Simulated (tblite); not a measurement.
Compound: C3H6BCl2N.
Atom-mapped SMILES: `[CH3:1][C:2]#[C:3][B-:4]([NH3+:5])([Cl:6])[Cl:7]` (hydrogens: H8, H9, H10 on C1; H11, H12, H13 on N5)
Bond orders are those of one Lewis drawing.

Computed with GFN2-xTB (tblite), gas phase: L-BFGS steps from a force-field or distance-geometry start until the largest atomic force falls under 0.01 eV/Å.

Step 1: E = -618.8602 eV
```
atom  x, y, z in Å  |  force x, y, z in eV/Å
C1     -2.7219   -0.6983    0.1117    0.386   0.194   0.012
C2     -1.3625   -0.1379    0.1243   -3.024  -1.218   0.027
C3     -0.2617    0.2922    0.1513    2.370   0.732  -0.052
B4      1.1542    0.9079    0.1701   -1.130   0.498   0.228
N5      2.2265   -0.2501   -0.0745    0.216  -0.224  -0.006
Cl6     1.4901    1.6700    1.8261    0.305  -0.173   0.059
Cl7     1.3372    2.1823   -1.1566    0.282  -0.167  -0.151
H8     -3.3947    0.0133   -0.3897    0.193  -0.299   0.156
H9     -2.7205   -1.6570   -0.4322   -0.038   0.389   0.206
H10    -3.0746   -0.8625    1.1434    0.171   0.066  -0.420
H11     2.1263   -0.9542    0.6649    0.094   0.203  -0.184
H12     2.0387   -0.6699   -0.9894    0.156   0.094   0.168
H13     3.1583    0.1647   -0.0459    0.018  -0.094  -0.044
```

Step 2: E = -618.8893 eV
```
atom  x, y, z in Å  |  force x, y, z in eV/Å
C1     -2.7217   -0.6942    0.1141    0.134  -0.159  -0.177
C2     -1.3882   -0.1489    0.1263    1.788   0.701   0.101
C3     -0.2486    0.2909    0.1482   -2.351  -1.051  -0.103
B4      1.1135    0.9280    0.1786    0.265   0.427   0.075
N5      2.2497   -0.2698   -0.0842   -0.839   0.733   0.748
Cl6     1.4997    1.6658    1.8291    0.216  -0.167  -0.004
Cl7     1.3461    2.1785   -1.1621    0.197  -0.171  -0.068
H8     -3.3867    0.0013   -0.3832   -0.170   0.088  -0.096
H9     -2.7219   -1.6441   -0.4252   -0.057   0.049   0.020
H10    -3.0682   -0.8602    1.1263   -0.073  -0.030   0.205
H11     2.1286   -0.9435    0.6558    0.071  -0.291   0.273
H12     2.0443   -0.6616   -0.9733   -0.046  -0.425  -0.946
H13     3.1489    0.1582   -0.0469    0.865   0.298  -0.029
```

Step 3: E = -618.9452 eV
```
atom  x, y, z in Å  |  force x, y, z in eV/Å
C1     -2.7184   -0.6956    0.1120   -0.016  -0.022  -0.025
C2     -1.3829   -0.1468    0.1267    0.150   0.053   0.061
C3     -0.2586    0.2867    0.1480   -0.421  -0.255  -0.065
B4      1.1212    0.9286    0.1781   -0.220   0.266   0.101
N5      2.2371   -0.2592   -0.0751   -0.228   0.399  -0.032
Cl6     1.5004    1.6647    1.8286    0.217  -0.144   0.026
Cl7     1.3468    2.1772   -1.1619    0.204  -0.157  -0.087
H8     -3.3893    0.0039   -0.3850   -0.036  -0.035  -0.014
H9     -2.7222   -1.6453   -0.4259   -0.039   0.047   0.015
H10    -3.0697   -0.8607    1.1306    0.016   0.003  -0.015
H11     2.1291   -0.9479    0.6597    0.067  -0.130   0.144
H12     2.0432   -0.6670   -0.9850    0.107  -0.036  -0.084
H13     3.1590    0.1620   -0.0471    0.199   0.010  -0.025
```

Step 4: E = -618.9559 eV
```
atom  x, y, z in Å  |  force x, y, z in eV/Å
C1     -2.7180   -0.6957    0.1115   -0.074  -0.013   0.001
C2     -1.3844   -0.1475    0.1280   -0.239  -0.094   0.039
C3     -0.2636    0.2826    0.1466    0.107   0.001  -0.036
B4      1.1148    0.9348    0.1804   -0.199   0.164   0.064
N5      2.2335   -0.2526   -0.0754   -0.097   0.167   0.070
Cl6     1.5051    1.6617    1.8292    0.188  -0.127   0.028
Cl7     1.3511    2.1741   -1.1638    0.175  -0.134  -0.078
H8     -3.3896    0.0026   -0.3849   -0.044  -0.013  -0.024
H9     -2.7230   -1.6435   -0.4251   -0.035  -0.017  -0.020
H10    -3.0691   -0.8605    1.1294    0.002  -0.003   0.013
H11     2.1305   -0.9498    0.6618    0.076   0.065  -0.042
H12     2.0454   -0.6676   -0.9864    0.104   0.029   0.012
H13     3.1628    0.1621   -0.0477    0.036  -0.024  -0.026
```

Problem. Estimate the geometry and energy of step 5. (The exact step hangs on the optimiser's Hessian estimate; all steps are aligned on step 4, rigid shifts and turns removed.)

Solution. E = -618.9646 eV, largest force 0.293 eV/Å
```
atom  x, y, z in Å  |  force x, y, z in eV/Å
C1     -2.7195   -0.6960    0.1112   -0.124  -0.030   0.012
C2     -1.3890   -0.1496    0.1301   -0.260  -0.092   0.015
C3     -0.2685    0.2775    0.1443    0.258   0.139  -0.002
B4      1.1023    0.9456    0.1845   -0.039   0.024   0.012
N5      2.2299   -0.2454   -0.0731    0.028   0.041  -0.044
Cl6     1.5140    1.6560    1.8306    0.135  -0.092   0.030
Cl7     1.3594    2.1680   -1.1677    0.127  -0.100  -0.058
H8     -3.3903    0.0004   -0.3850   -0.081   0.032  -0.047
H9     -2.7246   -1.6414   -0.4244   -0.037  -0.100  -0.062
H10    -3.0681   -0.8603    1.1277   -0.041  -0.019   0.079
H11     2.1336   -0.9486    0.6615    0.055   0.118  -0.067
H12     2.0497   -0.6672   -0.9873    0.091   0.109   0.142
H13     3.1668    0.1615   -0.0488   -0.111  -0.030  -0.010
```

The energy changes by -0.0087 eV. The first-order estimate −F·Δx gives -0.0133 eV and the mean of the old and new forces, exact on a quadratic surface, -0.0087 eV. The step makes an angle of 33° with the force vector and moves no atom by more than 0.017 Å.

What follows is the cost of the whole relaxation. On Arm Neoverse V1, one thread, shared host with 32 logical CPUs at a one-minute load of 24, this took 0.28 s.
